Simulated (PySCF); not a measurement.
Ga, charge +1, singlet (a state made from the parent by changing its charge); B3LYP/3-21G (PySCF).

Input for PySCF:
```python
from pyscf import gto, scf, dft

mol = gto.M(
    atom='''
Ga    0.00000000    0.00000000    0.00000000
''',
    basis='3-21g',
    charge=1,
    verbose=4,
)

mf = dft.RKS(mol)
mf.xc = 'b3lyp'
mf.kernel()
mf.analyze()
```

Output, abridged:

```
PySCF version 2.14.0

[INPUT] verbose = 4
[INPUT] num. atoms = 1
[INPUT] num. electrons = 30
[INPUT] charge = 1
[INPUT] spin (= nelec alpha-beta = 2S) = 0
[INPUT] symmetry False subgroup None
[INPUT] Mole.unit = angstrom
[INPUT] Symbol           X                Y                Z      unit          X                Y                Z       unit  Magmom
[INPUT]  1 Ga     0.000000000000   0.000000000000   0.000000000000 AA    0.000000000000   0.000000000000   0.000000000000 Bohr   0.0

nuclear repulsion = 0
number of shells = 10
number of NR pGTOs = 54
number of NR cGTOs = 22
basis = 3-21g
ecp = {}

******** <class 'pyscf.dft.rks.RKS'> ********
method = RKS
initial guess = minao
damping factor = 0
level_shift factor = 0
DIIS = <class 'pyscf.scf.diis.CDIIS'>
diis_start_cycle = 1
diis_space = 8
diis_damp = 0
SCF conv_tol = 1e-09
SCF conv_tol_grad = None
SCF max_cycles = 50
direct_scf = True
direct_scf_tol = 1e-13
XC library pyscf.dft.libxc version 7.1.2
    S. Lehtola, C. Steigemann, M. J. T. Oliveira, and M. A. L. Marques,  SoftwareX 7, 1–5 (2018)
XC functionals = b3lyp
    P. J. Stephens, F. J. Devlin, C. F. Chabalowski, and M. J. Frisch,  J. Phys. Chem. 98, 11623 (1994)
radial grids:
    Treutler-Ahlrichs [JCP 102, 346 (1995); DOI:10.1063/1.469408] (M4) radial grids

becke partition: Becke, JCP 88, 2547 (1988); DOI:10.1063/1.454033
pruning grids: <function nwchem_prune>
grids dens level: 3
symmetrized grids: False
atomic radii adjust function: <function treutler_atomic_radii_adjust>
small_rho_cutoff = 0
Set gradient conv threshold to 3.16228e-05
Initial guess from minao.
tot grids = 20904
init E= -1913.68033884887
  HOMO = -0.376338016541457  LUMO = -0.110425243941741  gap/eV = 7.23586
cycle= 1 E= -1915.15263487044  delta_E= -1.47  |g|= 0.0684  |ddm|= 0.489
  HOMO = -0.60329549612552  LUMO = -0.308215922251148  gap/eV = 8.02952
cycle= 2 E= -1915.15557868259  delta_E= -0.00294  |g|= 0.00448  |ddm|= 0.305
  HOMO = -0.591477717853862  LUMO = -0.29836569089667  gap/eV = 7.97598
cycle= 3 E= -1915.15558519979  delta_E= -6.52e-06  |g|= 0.000418  |ddm|= 0.0138
  HOMO = -0.592005605560803  LUMO = -0.298781592612635  gap/eV = 7.97903
cycle= 4 E= -1915.15558523943  delta_E= -3.96e-08  |g|= 1.43e-06  |ddm|= 0.000919
  HOMO = -0.592003441110761  LUMO = -0.298779729758781  gap/eV = 7.97902
cycle= 5 E= -1915.15558523943  delta_E= -1.36e-12  |g|= 4.86e-09  |ddm|= 3.8e-06
  HOMO = -0.592003439839578  LUMO = -0.298779728764886  gap/eV = 7.97902
Extra cycle  E= -1915.15558523943  delta_E= 1.14e-12  |g|= 7.53e-11  |ddm|= 6.13e-09
converged SCF energy = -1915.15558523943
**** SCF Summaries ****
Total Energy =                       -1915.155585239431957
Nuclear Repulsion Energy =               0.000000000000000
One-electron Energy =                -2667.343320056953871
Two-electron Energy =                  752.187734817521914
Two-electron Coulomb Energy =          827.140361189309374
DFT Exchange-Correlation Energy =      -74.952626371787517
HOMO-LUMO gap [eV] =                     7.979023592270398
**** MO energy ****
MO #1   energy= -370.304145976752  occ= 2
MO #2   energy= -45.8666421590577  occ= 2
MO #3   energy= -40.5263394930774  occ= 2
MO #4   energy= -40.5263394930773  occ= 2
MO #5   energy= -40.5263394930773  occ= 2
MO #6   energy= -5.64047693434309  occ= 2
MO #7   energy= -3.90405300900616  occ= 2
MO #8   energy= -3.90405300900614  occ= 2
MO #9   energy= -3.90405300900613  occ= 2
MO #10  energy= -0.921840596096171 occ= 2
MO #11  energy= -0.921840596096167 occ= 2
MO #12  energy= -0.921840596096154 occ= 2
MO #13  energy= -0.921840596096153 occ= 2
MO #14  energy= -0.921840596096148 occ= 2
MO #15  energy= -0.592003439839578 occ= 2
MO #16  energy= -0.298779728764886 occ= 0
MO #17  energy= -0.298779728764884 occ= 0
MO #18  energy= -0.298779728764881 occ= 0
MO #19  energy= -0.0696516846956393 occ= 0
MO #20  energy= 0.000563465249625586 occ= 0
MO #21  energy= 0.000563465249628854 occ= 0
MO #22  energy= 0.000563465249636588 occ= 0
 ** Mulliken pop on meta-lowdin orthogonal AOs  **
 ** Mulliken pop  **
pop of  0 Ga 1s           2.00000
pop of  0 Ga 2s           1.99996
pop of  0 Ga 3s           1.99910
pop of  0 Ga 4s           1.99839
pop of  0 Ga 5s           0.00255
pop of  0 Ga 2px          1.99999
pop of  0 Ga 2py          1.99999
pop of  0 Ga 2pz          1.99999
pop of  0 Ga 3px          1.99959
pop of  0 Ga 3py          1.99959
pop of  0 Ga 3pz          1.99959
pop of  0 Ga 4px          0.00029
pop of  0 Ga 4py          0.00029
pop of  0 Ga 4pz          0.00029
pop of  0 Ga 5px          0.00013
pop of  0 Ga 5py          0.00013
pop of  0 Ga 5pz          0.00013
pop of  0 Ga 3dxy         2.00000
pop of  0 Ga 3dyz         2.00000
pop of  0 Ga 3dz^2        2.00000
pop of  0 Ga 3dxz         2.00000
pop of  0 Ga 3dx2-y2      2.00000
 ** Mulliken atomic charges  **
charge of    0Ga =      1.00000

WARN: System has nonzero charge 1; the dipole moment is origin-dependent.
Location of origin: [0. 0. 0.]

Dipole moment(X, Y, Z, Debye):  0.00000, -0.00000, -0.00000
```
